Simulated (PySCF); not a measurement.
Screening by computed properties: pick the candidate that meets the target.

All species are isolated and taken at one optimised geometry, non-relativistic unless stated; the electronic structure was computed with PySCF and density fitting.

The conformers computed, where there is a choice (atom-mapped SMILES and torsion angles):
- `[CH2:1]=[CH:2][n:3]1[n:4][n:5][c:6]([O:7][CH3:8])[c:9]1[CH3:10]`: C1–C2–N3–N4 0°, N5–C6–O7–C8 0°
- `[CH:1]#[C:2][C@@H:3]1[CH2:4][C@:5]1([CH2:6][F:7])[S:8][SiH3:9]`: C4–C5–C6–F7 137°, C4–C5–S8–Si9 -147°
- `[F:1][C:2]([F:3])([F:4])[O:5][C:6]([F:7])([F:8])[F:9]`: F1–C2–O5–C6 -44°, C2–O5–C6–F7 78°
- `[CH3:1][C:2]([CH3:3])([CH3:4])[CH2:5][P:6]1[CH2:7][CH2:8]1`: C1–C2–C5–P6 -61°, C2–C5–P6–C7 -158°
- `[CH:1]#[C:2][C@@:3]1([CH3:4])[S:5][CH2:6][C@@H:7]1[C:8]([F:9])([F:10])[F:11]`: C6–C7–C8–F9 -167°
- `[CH2:1]=[CH:2][CH2:3][P:4]([CH3:5])[PH2:6]`: C1–C2–C3–P4 105°, C2–C3–P4–C5 -166°, H–P6–P4–C3 91°, H–P6–P4–C3 -177°
- `[CH3:1][CH:2]([CH3:3])[P@:4](=[O:5])([OH:6])[CH:7]1[CH2:8][CH2:9]1`: C1–C2–P4–O5 -59°, C2–P4–C7–C8 89°, H–O6–P4–C2 121°
- `[CH3:1][CH2:2][n:3]1[cH:4][c:5]([C:6]([CH3:7])=[O:8])[n:9][n:10]1`: C1–C2–N3–C4 78°, C4–C5–C6–C7 178°

Question: Wanted: smallest rotational constant above 1.22 GHz (GFN2-xTB) and HOMO–LUMO gap below 7.5 eV (PBE0/pcSseg-1), at GFN2-xTB geometries. Which candidate meets both?
A. `C#C[C@@H]1C[C@]1(CF)S[SiH3]`
B. `C=CCP(C)P`
C. `C=CN1N=NC(OC)=C1C`
D. `FC(F)(OC(F)(F)F)F`
E. `C#C[C@@]1(C)SC[C@@H]1C(F)(F)F`
F. `CC(C)(C)CP1CC1`

Answer: B. Computed values:
```
                      species  smallest rotational constant  HOMO–LUMO gap
C#C[C@@]1(C)SC[C@@H]1C(F)(F)F                     0.653 GHz        6.14 eV
            C=CN1N=NC(OC)=C1C                     0.711 GHz        5.22 eV
  C#C[C@@H]1C[C@]1(CF)S[SiH3]                     0.839 GHz        7.28 eV
               CC(C)(C)CP1CC1                     0.963 GHz        7.68 eV
            FC(F)(OC(F)(F)F)F                     1.189 GHz       15.03 eV
                    C=CCP(C)P                     1.255 GHz        6.40 eV
```

Question: Wanted: dipole moment between 1 D and 3.6 D (PBE0/pcSseg-1) and HOMO energy below -7.4 eV (PBE0/pcSseg-1), at GFN2-xTB geometries. Which candidate meets both?
A. `C=Cn1nnc(OC)c1C`
B. `CCN1C=C(C(C)=O)N=N1`
C. `CC(C)[P@](=O)(O)C1CC1`
D. `C#C[C@@H]1C[C@]1(CF)S[SiH3]`
E. `FC(F)(F)OC(F)(F)F`

Answer: C. Computed values:
| species | dipole moment | HOMO energy |
| --- | --- | --- |
| FC(F)(F)OC(F)(F)F | 0.10 D | -11.64 eV |
| C#C[C@@H]1C[C@]1(CF)S[SiH3] | 1.46 D | -6.86 eV |
| CC(C)[P@](=O)(O)C1CC1 | 2.78 D | -7.50 eV |
| C=Cn1nnc(OC)c1C | 2.98 D | -6.32 eV |
| CCN1C=C(C(C)=O)N=N1 | 4.19 D | -7.35 eV |

Run times: 8 timed runs behind this (PBE0/pcSseg-1 NMR shielding; inputs of 9 to 23 atoms) took 10 s to 2 min of wall time each (median 54 s), on one thread of AMD EPYC 7R43 or Intel Xeon Platinum 8488C (where recorded). Some hosts were shared with other jobs, which can slow a run.
